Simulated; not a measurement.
Isolated molecules relaxed with PBE0-D4/def2-TZVP; ΔE leaves out vibrations. CCSD(T)/CBS adds triple-zeta CCSD(T) − MP2 to the extrapolated MP2 energy (def2 sets, frozen cores). DFT in def2-TZVPP. def2 core potentials past Kr. For I outer-core shells are correlated without core-valence functions, which leaves a few kJ/mol of doubt a bond. One conformer a species, not always the lowest.

Consider the formal exchange of groups at a C–Si bond: `O[SiH](I)CF` + `C=C(F)F` → `FCC=C(F)F` + `O[SiH2]I`.

(1) Is it downhill or uphill in electronic energy at CCSD(T)/CBS, and by how much? (Estimate.)

(2) What do these levels give: PBE0-D4, ωB97M-V, B2PLYP, r2SCAN, CCSD/def2-TZVPP, MP2/CBS(def2)? (An estimate is asked.)

Largest T1 diagnostic among the species: 0.012.

Answers

(1) Computed: Uphill: ΔE = +3.9 kcal/mol.

(2) The program gave: PBE0-D4 3.6, ωB97M-V 4.1, B2PLYP 3.2, r2SCAN 3.7, CCSD/def2-TZVPP 3.2, MP2/CBS(def2) 4.0 kcal/mol.

In def2-TZVPP, CCSD(T) changes the Hartree–Fock value by +1.6 kcal/mol (the triples alone add +0.1 kcal/mol) and MP2 changes it by +1.7 kcal/mol. The D4 term adds +1.0 kcal/mol with B3LYP and +0.5 kcal/mol with PBE0; it sums over pairs of atoms, weighted by their polarisabilities, and B3LYP, whose exchange is more repulsive, gets the larger term.

B3LYP here is the variant with VWN-RPA as its local correlation; programs differ in this.

Wall-clock times of runs on species here (6 to 9 atoms): PBE0-D4/def2-TZVPP single point (4 runs), 1.9 to 14 s each; CCSD(T)/def2-TZVPP single point (4 runs), 29 s to 3.3 min each. They ran on 2 to 4 threads of various AMD EPYC, Arm Neoverse and Intel Xeon processors (where recorded). Some hosts were shared, and the program was a development build.
